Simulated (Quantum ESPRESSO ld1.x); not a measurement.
All-electron atom: Fm66+ in [Ar] 3d10 4s2 4p4. All-electron calculation, Dirac Kohn-Sham, PBEsol, spin-unpolarised, spherical densities, point nucleus; open shells are shared between the two j in proportion to 2j + 1. Program: ld1.x of Quantum ESPRESSO 7.5.

Spin-orbit splittings of the eigenvalues, e(l+1/2) - e(l-1/2), with zeta = 2 splitting/(2l+1) and mean radii in bohr:

shell,occ.,splitting (eV),zeta (eV),<r> j=l-1/2,<r> j=l+1/2
2p,6,5871,3914,0.03943,0.05078
3p,6,1436,957.0,0.1188,0.1379
3d,10,280.0,112.0,0.1180,0.1235
4p,4,499.7,333.1,0.2482,0.2753

Timing: the run behind this needed 0.63 s on one thread (processor not recorded).
